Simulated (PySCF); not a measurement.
Sg⁹²⁺ (seaborgium, charge +92) across methods

[Ne] 3s2 3p2, high-spin 3P determinant. Computed with PySCF 2.14 in an even-tempered Gaussian basis (16 s from 38 bohr⁻², ratio 2.5; 10 p from 49 bohr⁻², ratio 2.5; 4 d from 180 bohr⁻², ratio 2.7; 4 f from 280 bohr⁻², ratio 2.7), with the non-relativistic Hamiltonian (point nucleus). The B2PLYP total includes its PT2 part (frozen core); its orbital energies are those of the SCF part.

| method | E (hartree) | mean ε 3s α (eV) | mean ε 3s β (eV) | mean ε 3p α (eV) | Σ⟨r²⟩ (bohr²) | ⟨S²⟩ |
| --- | --- | --- | --- | --- | --- | --- |
| r2SCAN | -23645.59 | -13986.2 | -13940.0 | -13779.9 | 0.1068 | 2.000 |
| PBE0 | -23645.15 | -14001.7 | -13955.8 | -13795.6 | 0.1068 | 2.000 |
| LDA | -23632.79 | -13970.2 | -13936.9 | -13770.2 | 0.1068 | 2.000 |
| UHF | -23645.22384 | -14078.9 | -14002.0 | -13858.6 | 0.1068 | 2.000 |
| B2PLYP | -23646.03 | -14031.0 | -13973.4 | -13819.8 | 0.1068 | 2.000 |
| B3LYP | -23645.28 | -13996.8 | -13953.2 | -13792.0 | 0.1068 | 2.000 |

Task: Estimate the same row for PBE.

Result: E (hartree) = -23644.92; mean ε 3s α (eV) = -13975.5; mean ε 3s β (eV) = -13939.7; mean ε 3p α (eV) = -13774.2; Σ⟨r²⟩ (bohr²) = 0.1068; ⟨S²⟩ = 2.000.

A non-relativistic calculation at this Z misses sizeable relativistic shifts. Spin-orbit coupling is strong in this species (close to jj coupling), so the high-spin LS determinant is a model state, not a physical level.
